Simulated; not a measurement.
Results of a calculation; reference values are marked as such.
All-electron atom: Li I in [He] 2s1 (the NIST ground configuration).

Level of theory: scalar-relativistic Kohn-Sham, exchange-only r2SCAN, spin-polarised, spherical densities, finite nucleus; open shells are filled with parallel spins first; meta-GGA in the generalised Kohn-Sham scheme; Fermi nuclear charge, rms radius 2.444 fm (a radial shooting solver on a logarithmic mesh with Libxc functionals).

Energy parts (eV):
| part | energy |
|---|---|
| total | -202.317 |
| kinetic | 202.360 |
| electron-nucleus | -466.416 |
| Hartree | 110.118 |
| exchange | -48.379 |

Orbitals (lengths in bohr, moments of r in powers of bohr; r(max) is where P^2 peaks):
| orbital | occ. | eigenvalue (eV) | r(max) |
|---|---|---|---|
| 1s up | 1 | -52.8209 | 0.3610 |
| 1s down | 1 | -52.6433 | 0.3617 |
| 2s up | 1 | -3.1881 | 3.156 |

The highest occupied level is 2s up at -3.188 eV. For comparison, the ionisation energy in NIST's Atomic Spectra Database is 5.392 eV (measured). In exact Kohn-Sham theory the highest level is minus the ionisation energy, but local and semilocal functionals leave it too shallow, through self-interaction and a potential that decays too fast; potentials with the right tail come closer. The electron density at the nucleus is 14.01 e/bohr^3 (large components only). The density falls to 0.001 e/bohr^3 at r = 4.20 bohr. Spin moment in Bohr magnetons: 1. The spin density at the nucleus is 0.2207 e/bohr^3 (1s 0.0346, 2s 0.1861).

Time and hardware: the calculation behind this took 0.48 s of wall time on one thread (processor not recorded).
